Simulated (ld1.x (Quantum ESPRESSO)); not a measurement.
## Pseudopotential generation for erbium (Er): TM, PBE, non-relativistic.

ld1.x (Quantum ESPRESSO) 7.5 input, shortened:

```
&input
   title='Er', zed=68., rel=0, dft='PBE', iswitch=3,
   config='[Xe] 4f12 5d0 6s2 6p0'
 /
 &inputp
   pseudotype=2, tm=.true., lloc=0,
   nlcc=.true., rcore=1.05
 /
4
5P  2  1   6.00   0.00  1.90  1.90  0.0
5D  3  2   0.00   0.00  2.25  2.25  0.0
4F  4  3  12.00   0.00  1.20  1.20  0.0
6S  1  0   2.00   0.00  2.70  2.70  0.0
 &test
   configts(1)='4f12 5p6 5d0 6s2 6p0'
 /
```

All-electron outer shells of the reference configuration (PBE, non-relativistic, ld1.x):

| shell | level (eV) | outermost node (bohr) | outermost maximum (bohr) |
| --- | --- | --- | --- |
| 4d | -166.86 | 0.25 | 0.51 |
| 5s | -43.85 | 0.65 | 1.21 |
| 5p | -25.30 | 0.67 | 1.32 |
| 4f | -7.34 | – | 0.50 |
| 6s | -3.55 | 1.65 | 3.69 |
| 5d | -1.65 | 0.73 | 2.00 |
| 6p | -1.32 | 1.93 | 4.80 |

Problem. Estimate the cutoffs (Ry, on a coarse ladder) from which the occupation-weighted sum of valence levels, in a spherical-Bessel basis at the reference potential, stays within 10 and 1 mRy of its value at 400 Ry.

Solution. 300 Ry and over 300 Ry.

Problem. Does the potential have ghost states?

Solution. No extra level below or beside the all-electron valence levels (p, d, f, s tested). The logarithmic derivative shows an extra or strongly shifted pseudo pole above the reference energy (s near 1.13 Ry).

Problem. Which valence shell sets the plane-wave cutoff?

Solution. 4f: its level needs 300 Ry to come within 1 mRy, against 35 Ry for 5p.

Its largest configuration-test error is -1186 meV (4f11 5p6 5d1 6s1 6p0), which is poor. 1 of 7 tests not solved or not reliable. Not counted: 4f11 5p6 5d0 6s0 6p0 (solver errors, printed error -1.5 eV).

Time and hardware: the run behind this took 3.8 s of wall time on one thread (processor not recorded).
